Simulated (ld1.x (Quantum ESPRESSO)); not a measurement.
## Transferability test, PAW potential for arsenic (As)

| Item | Value |
| --- | --- |
| Element | arsenic (As) |
| Generator | ld1.x (Quantum ESPRESSO) 7.5 |
| Type | PAW |
| Functional | LDA (PZ) |
| Relativity | fully relativistic |
| Frozen core | [Ar] |
| Valence charge | 15 |
| Reference configuration | 3d10 4s2 4p1 (charge +2) |
| Partial waves | 4s (bound): rcut 1.55, rcutus 1.75 bohr; 4s channel at -2.1 Ry: rcut 1.55, rcutus 1.75 bohr; 4p (bound): rcut 1.15, rcutus 1.40 bohr; 4p channel at -1.35 Ry: rcut 1.15, rcutus 1.40 bohr; 3d (bound): rcut 0.90, rcutus 1.20 bohr; 3d channel at 0.6 Ry: rcut 0.90, rcutus 1.20 bohr |
| Local potential | all-electron potential smoothed inside 1.25 bohr (lloc = -1) |
| Core correction | Bessel-smoothed model core inside 0.90 bohr |
| Augmentation charge | PSQ, inside the norm-conserving radii |

Open shells are filled in proportion to 2j + 1 (rel_dist='average').

Energies are relative to the spin-unpolarised reference configuration 3d10 4s2 4p1; without spin polarisation the order of configurations can differ from experiment. Not all tests gave a result: 2 of 7 tests not solved or not reliable. Left out of the table: 3d10 4s1 4p0 (solver errors, printed error -2026 eV); 3d9 4s2 4p3 (solver errors, printed error -2390 eV). The frozen-core shift is the all-electron ΔE with the core orbitals held at their reference shape minus the fully relaxed ΔE.

```json
{"valence configuration": "3d10 4s2 4p3", "charge": "0", "ΔE all-electron (eV)": "-27.495", "error AE − PS (meV)": "-0.7", "frozen-core shift (meV)": "+0.9"}
{"valence configuration": "3d10 4s2 4p2", "charge": "+1", "ΔE all-electron (eV)": "-18.166", "error AE − PS (meV)": "-0.3", "frozen-core shift (meV)": "+0.4"}
{"valence configuration": "3d10 4s2 4p0", "charge": "+3", "ΔE all-electron (eV)": "28.045", "error AE − PS (meV)": "-0.9", "frozen-core shift (meV)": "+1.2"}
{"valence configuration": "3d10 4s1 4p4", "charge": "0", "ΔE all-electron (eV)": "-18.018", "error AE − PS (meV)": "+0.1", "frozen-core shift (meV)": "+0.3"}
{"valence configuration": "3d9 4s2 4p4", "charge": "0", "ΔE all-electron (eV)": "12.702", "error AE − PS (meV)": "-248", "frozen-core shift (meV)": "n/a"}
```

The ghost test of this file was not conclusive.

The calculation behind this needed 3.1 s (wall time) on one thread (processor not recorded).
